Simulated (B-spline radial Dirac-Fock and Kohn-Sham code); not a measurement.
Ionisation of each subshell: U⁴⁺

System: uranium as U⁴⁺ in the configuration [Rn] 5f2; nuclear rms radius 5.8571 fm (A = 238).

The computed values come from a radial finite-basis atomic code: relaxed Dirac-Fock hole states (ΔSCF) with Breit and QED corrections and a finite nucleus. Correlation and solid-state effects are left out. Energies are counted from the vacuum level.

All terms are in eV, carry their sign (relaxation lowers the binding energy) and add up to the binding energy; ⟨r⟩ is the mean radius of the orbital in the initial state.

```
subshell  −ε (Koopmans)  relaxation    Breit  self-energy  vacuum polarisation  binding energy  ⟨r⟩ (bohr)
      1s       116478.3     -103.16  -479.80      -341.23                85.14        115639.3       0.014
      2s        21974.7      -61.18   -59.43       -55.73                13.40         21811.7       0.057
   2p1/2        21164.8      -67.01   -98.38        -4.83                 1.56         20996.1       0.046
   2p3/2        17333.4      -60.93   -52.56        -5.08                -0.40         17214.4       0.056
      3s         5660.8      -33.98   -11.68       -13.08                 3.13          5605.2       0.147
   3p1/2         5293.4      -35.58   -19.78        -1.46                 0.40          5236.9       0.138
   3p3/2         4401.5      -32.24    -9.80        -1.33                -0.13          4358.0       0.157
   3d3/2         3821.7      -35.95    -8.60         0.85                -0.14          3777.8       0.135
   3d5/2         3642.1      -34.85    -5.64         0.39                -0.13          3601.9       0.141
      4s         1517.0      -15.01    -2.62        -3.46                 0.84          1496.7       0.320
   4p1/2         1350.2      -15.17    -4.58        -0.31                 0.10          1330.2       0.318
   4p3/2         1114.7      -13.43    -1.91        -0.28                -0.04          1099.1       0.353
   4d3/2          847.8      -13.70    -1.37         0.26                -0.05           833.0       0.351
   4d5/2          804.2      -13.19    -0.66         0.15                -0.04           790.5       0.361
   4f5/2          452.4      -13.98     0.06         0.23                -0.03           438.7       0.351
   4f7/2          441.2      -13.71     0.38         0.19                -0.03           428.0       0.357
      5s          381.3       -5.37    -0.53        -0.83                 0.20           374.8       0.671
   5p1/2          314.0       -5.11    -0.93        -0.04                 0.02           308.0       0.699
   5p3/2          258.5       -4.34    -0.30        -0.03                -0.02           253.8       0.773
   5d3/2          156.2       -3.71    -0.12         0.08                -0.01           152.5       0.866
   5d5/2          147.7       -3.49     0.01         0.06                -0.01           144.3       0.894
      5f          46.03       -1.55     0.11         0.04                -0.01           44.62       1.323
      6s          94.29       -0.90    -0.10        -0.17                 0.04           93.16       1.467
   6p1/2          71.82       -0.80    -0.16         0.00                 0.00           70.85       1.602
   6p3/2          61.13       -0.57    -0.04         0.00                 0.00           60.52       1.788
```

For the deepest level, K (1s), the Breit terms make up -0.415 % of the binding energy, QED -0.221 % and orbital relaxation -0.089 %.

Spin-orbit splittings: 2p 3781.7 eV, 3p 879.0 eV, 3d 176.0 eV, 4p 231.2 eV, 4d 42.51 eV, 4f 10.67 eV, 5p 54.14 eV, 5d 8.15 eV.

Going to the tabulated ground configuration of the next ion removes an electron from O6,7 (5f), computed at 44.62 eV. NIST lists 46 ± 1.9 eV as the ionisation energy of this species (theoretical), +1.38 eV from the computed value, within the stated uncertainty.
